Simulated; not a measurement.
Neutral seaborgium, 106 electrons, occupied as [Rn] 5f14 6d4 7s2. Method: Dirac Kohn-Sham, B86b exchange with PBE correlation, spin-unpolarised, spherical densities, point nucleus; open shells fill j = l - 1/2 first; computed with a radial shooting solver on a logarithmic mesh with Libxc functionals.

Spin-orbit splittings of the eigenvalues, e(l+1/2) - e(l-1/2), with zeta = 2 splitting/(2l+1) and mean radii in bohr:

| shell | occ. | splitting (eV) | zeta (eV) | <r> j=l-1/2 | <r> j=l+1/2 |
|---|---|---|---|---|---|
| 2p | 6 | 7998 | 5332 | 0.03519 | 0.04757 |
| 3p | 6 | 1910 | 1273 | 0.1092 | 0.1313 |
| 3d | 10 | 346.7 | 138.7 | 0.1122 | 0.1184 |
| 4p | 6 | 531.9 | 354.6 | 0.2487 | 0.2898 |
| 4d | 10 | 90.27 | 36.11 | 0.2821 | 0.2934 |
| 4f | 14 | 25.90 | 7.400 | 0.2738 | 0.2791 |
| 5p | 6 | 144.9 | 96.59 | 0.5179 | 0.6019 |
| 5d | 10 | 20.96 | 8.384 | 0.6471 | 0.6741 |
| 5f | 14 | 3.690 | 1.054 | 0.8543 | 0.8788 |
| 6p | 6 | 25.00 | 16.67 | 1.184 | 1.451 |
| 6d | 4 | 1.301 | 0.5202 | 2.290 | 2.553 |

The calculation behind this took 0.35 s on one thread (processor not recorded).
